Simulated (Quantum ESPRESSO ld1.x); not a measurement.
Q: These are the eigenvalues of the occupied orbitals of an atom or ion with whole-number occupations (hartree). All-electron calculation, Dirac Kohn-Sham, LDA (Slater exchange, Perdew-Zunger correlation), spin-unpolarised, spherical densities, point nucleus. Program: ld1.x of Quantum ESPRESSO 7.5.

| orbital | eigenvalue |
|---|---|
| 1s1/2 | -4403.79 |
| 2s1/2 | -854.506 |
| 2p1/2 | -825.663 |
| 2p3/2 | -677.111 |
| 3s1/2 | -241.861 |
| 3p1/2 | -228.778 |
| 3p3/2 | -194.326 |
| 3d3/2 | -173.751 |
| 3d5/2 | -166.782 |
| 4s1/2 | -86.3566 |
| 4p1/2 | -80.4289 |
| 4p3/2 | -71.1596 |
| 4d3/2 | -61.7483 |
| 4d5/2 | -60.0156 |
| 4f5/2 | -47.6549 |
| 4f7/2 | -47.1816 |
| 5s1/2 | -41.8774 |

Which element is it, and in what charge state? The configuration may be excited. Open shells, if any, are shared by 2j + 1.

A: Z = 93, neptunium, charge +32: Np32+ in [Kr] 4d10 4f14 5s1. The list shows which subshells hold electrons but not how many an open one holds; the 1s level, -4403.8 hartree, gives Z - s = 93.8 by -(Z - s)^2/2, which with screening and relativity narrows Z to a few neighbours, and the depths of the outer levels then fix element, charge and occupations together.

The run behind this needed 1.1 s of wall time on one thread (processor not recorded).
